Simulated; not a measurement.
The numbers below are computed, except where a source is named.
Species: the thorium ion Th3+. Configuration: [Rn] 6d1 (not the ground configuration). Level of theory: non-relativistic Kohn-Sham, OLYP, spin-polarised, spherical densities, point nucleus; open shells are filled with parallel spins first (spin-orbit coupling, left out, can overturn this in heavy ions); relativity is left out, which matters for an element this heavy (a radial shooting solver on a logarithmic mesh with Libxc functionals).

Normalised radial functions P(r) = r R(r), r in bohr:

```
   r/bohr * 6s up, o 6p up, + 5f up (the largest magnitude, 0.923, reaches the edge; | marks zero, & curves that meet)
 0.001193                             &*
 0.001882                             &*
  0.00297                             & *
 0.004686                             &  *
 0.007393                             +o *
  0.01166                             + o*
   0.0184                             +* o
  0.02904                          *  +    o
  0.04581                        *    |+  o
   0.0717                           *o| +
   0.1131                       o     |     &
   0.1785                            o|  *       +
   0.2816                   *         |        o   +
   0.4443                           o +  *
    0.701          +     o            |             *
    1.106  +            *             |        o
    1.745   *      +                  |                         o
    2.753                   *  +      |            o
    4.344                            &| o
    6.854                             &
```

6s up: eigenvalue -57.796 eV, 5 radial nodes at r = 0.0213, 0.0789, 0.194, 0.422, 0.916 bohr, <r> = 1.71 bohr, 90 % of the charge inside 2.41 bohr. 6p up: eigenvalue -44.365 eV, 4 radial nodes at r = 0.0674, 0.186, 0.426, 0.965 bohr, <r> = 1.89 bohr, 90 % of the charge inside 2.68 bohr. 5f up (empty): eigenvalue -32.415 eV, 1 radial node at r = 0.449 bohr, <r> = 1.34 bohr, 90 % of the charge inside 2.10 bohr.

Timing: the run behind this needed 0.37 s of wall time on one thread (processor not recorded).
